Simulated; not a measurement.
Species: C2H5O, SMILES `C[CH]O` (charge 0, multiplicity 2).

Question: Give a relaxed geometry from B3LYP-D3(BJ)/def2-TZVP run with an electronic-structure code.

Answer: Several could match; the one computed here: the end point of this relaxation (other conformers can exist; outside a Z-matrix the atoms follow the SMILES, hydrogens last).
Cartesian coordinates (Å) in one orientation:
```xyz
8

C     -0.947    -0.039     0.048
C      0.511    -0.054     0.300
O      1.284    -0.169    -0.830
H     -1.250    -0.909    -0.542
H     -1.494    -0.056     0.992
H     -1.266     0.854    -0.510
H      0.945     0.490     1.133
H      2.215    -0.117    -0.591
```
